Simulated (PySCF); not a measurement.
**Unknown compound**

An unknown has the formula C5H5NO. Its calculated NMR data are:

1H NMR (600 MHz, computed): δ 8.33 (m, 1H), 8.13 (m, 1H), 7.24 (m, 1H), 7.16 (m, 1H), 3.85 (br s, 1H).

13C{1H} NMR (computed): δ 157.3 (C), 147.0 (CH), 139.6 (CH), 129.3 (CH), 125.5 (CH).

Non-relativistic, no solvent model, single conformer. Structure optimised with PBE0-D3(BJ)/def2-SVP; B3LYP/pcJ-1 coupling constants (spin–dipole term only in couplings to heteroatoms); σ from GIAO-PBE0/pcSseg-1; PySCF 2.14.

Scale: TMS for 1H (σref 31.27), 13C (σref 184.41) (reference shieldings calculated alike).

Question: What is the structure?

Answer: 
1. The formula gives 4 degrees of unsaturation (1 ring in the answer).
2. 5 carbon signals for 5 carbons: no two carbons are equivalent.
3. Carbon types of the structure: 1 × C, 4 × CH, leaving 1 H on heteroatoms.
4. δC 157.3: aromatic carbon bearing oxygen; σ withdrawal by the attached heteroatom moves it downfield of the ring CH carbons.
5. δC 147.0, 139.6: aromatic CH next to a ring nitrogen.
6. δC 129.3, 125.5: aromatic CH.
7. δH 8.33, 8.13: hydrogen on an aromatic CH next to a ring nitrogen; ring current plus the neighbouring ring nitrogen.
8. δH 7.24, 7.16: hydrogen on an aromatic CH; aromatic region.
9. δH 3.85: hydrogen on a phenol-type oxygen; exchangeable; this is the value without hydrogen bonding to other molecules.

These data were computed for `InChI=1S/C5H5NO/c7-5-2-1-3-6-4-5/h1-4,7H`.

This is the structure that produced the data.

OH/NH shifts are gas-phase values; hydrogen bonding in solution moves them, usually downfield. Multiplet labels drop couplings under 1 Hz and merge nearly equal ones. Unscaled 3J(H,H) at this level run about 9 % above measured values. Shifts are as computed. Against solution values, carbons near 30 ppm lie about +2 ppm off and those near 130 ppm about +4 ppm. Of 246 compounds with measured shifts, 49 miss one by over three times the rms of a fit or turn the order of signals round; such compounds aren't used in these exercises.

Wall-clock times with 12 atoms in the input: PBE0/pcSseg-1 NMR shielding, 14 s; B3LYP/pcJ-1 indirect spin-spin coupling, 22 s. They ran on one thread (processor not recorded). The times give a sense of scale, and aren't a controlled comparison.
